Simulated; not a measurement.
Bond length: PBE against PBE0 for 8 species with C–H bonds (Å; each level at its own relaxed geometries; where no basis is named, def2-TZVP; DFT functionals carry a dispersion term only where D3 is named).

```tsv
species	quantity	PBE
C3H9Ga (SMILES CC[CH2][GaH2]), singlet	mean C–H bond	1.103
C2H3FSi2, F[SiH2]C1=[Si]=C1 (Cs), singlet	mean C–H bond	1.092
GeF2(CH3)2, singlet	mean C–H bond	1.097
Ge(CH3)(OH)3, singlet	mean C–H bond	1.097
Ge(CH3)3(OH), singlet	mean C–H bond	1.098
C5H10Si (SMILES C#C[Si](C)(C)C), singlet	mean C–H bond	1.097
BH3(HNMe2), singlet	mean C–H bond	1.097
CH6AlN (SMILES [CH3][AlH][NH2]), singlet	mean C–H bond	1.101
```

### Question
Predict the sign and size of the difference between PBE and PBE0 for these rows.

### Answer
Over these rows PBE lies above PBE0 in 8 and below it in 0. Mean signed difference +0.007 Å (median +0.007), mean absolute 0.007 Å. Range: +0.007 (C3H9Ga (SMILES CC[CH2][GaH2]), singlet) to +0.008 (C2H3FSi2, F[SiH2]C1=[Si]=C1 (Cs), singlet); nearest: C3H9Ga (SMILES CC[CH2][GaH2]), singlet; GeF2(CH3)2, singlet; Ge(CH3)(OH)3, singlet; Ge(CH3)3(OH), singlet; C5H10Si (SMILES C#C[Si](C)(C)C), singlet; BH3(HNMe2), singlet; CH6AlN (SMILES [CH3][AlH][NH2]), singlet.

| species | quantity | PBE | PBE0 | PBE − PBE0 |
|---|---|---|---|---|
| C3H9Ga (SMILES CC[CH2][GaH2]), singlet | mean C–H bond | 1.103 | 1.096 | +0.007 |
| C2H3FSi2, F[SiH2]C1=[Si]=C1 (Cs), singlet | mean C–H bond | 1.092 | 1.085 | +0.008 |
| GeF2(CH3)2, singlet | mean C–H bond | 1.097 | 1.090 | +0.007 |
| Ge(CH3)(OH)3, singlet | mean C–H bond | 1.097 | 1.090 | +0.007 |
| Ge(CH3)3(OH), singlet | mean C–H bond | 1.098 | 1.092 | +0.007 |
| C5H10Si (SMILES C#C[Si](C)(C)C), singlet | mean C–H bond | 1.097 | 1.090 | +0.007 |
| BH3(HNMe2), singlet | mean C–H bond | 1.097 | 1.090 | +0.007 |
| CH6AlN (SMILES [CH3][AlH][NH2]), singlet | mean C–H bond | 1.101 | 1.094 | +0.007 |

PBE0 is itself an approximate functional, so these are differences between two approximations. How the rows were picked: each rests on the lowest structure that PBE0 found for a species, here main-group singlets alone whose bonds of this kind lie within 0.06 Å of each other, and only if it has the bonds drawn (isomer and cluster sets apart). 211 such values of this class stand on points that pass the checks (modes over 15 cm⁻¹, clear bonding, no singlet with degenerate open orbitals and, where defined, T1 under 0.022 for singlets or 0.03 for open shells and <S²> within 0.1 of the pure value); species with a large T1 in CCSD(T) are not taken. For 206 of them PBE reaches like points (same bonds, angles within 12°, torsions within 30°, angle sums at three-coordinate atoms within 8°) that pass too; the other 5 are left out, so the spread may be understated. These 8, one a species, are a random draw from those not tabulated elsewhere. Differences are taken before rounding.
